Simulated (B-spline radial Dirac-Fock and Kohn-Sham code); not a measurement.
**Cm³⁴⁺: scattering cross sections and density moments**

System: the Cm³⁴⁺ ion, configuration [Kr] 4d10 4f14 5s2.

These are calculated numbers from a radial atomic solver; the model is relativistic Hartree-Fock (Dirac-Fock) wave functions, averaged over the configuration.

* Sum of ⟨r⟩: 14.17 bohr
* Sum of ⟨r²⟩: 4.834 bohr²
* Sum of ⟨1/r⟩: 810.71 per bohr
* Langevin diamagnetic susceptibility: -3.83 × 10⁻⁶ cm³/mol
* Lamb shielding (α²/3)Σ⟨1/r⟩: 14390 ppm

Coherent scattering is the Thomson cross section weighted by f₀², without anomalous dispersion; incoherent scattering is Klein-Nishina weighted by S. The Lamb formula is the non-relativistic shielding expression. Electron correlation is left out. A dash stands where the photon energy is too low for the impulse approximation behind that column.

```
hν (keV)  coherent (b)  incoherent (b)  incoherent per electron (b)
       2          2519               –                            –
       5          2337           1.436                       0.0232
  8.0478          2053           3.136                       0.0506
      10          1853           4.296                       0.0693
      20          1026           9.763                        0.157
     200         31.87           21.94                        0.354
     500         6.008           17.11                        0.276
    1000         1.602           12.84                        0.207
```

Incoherent scattering overtakes coherent scattering between 200 and 500 keV.
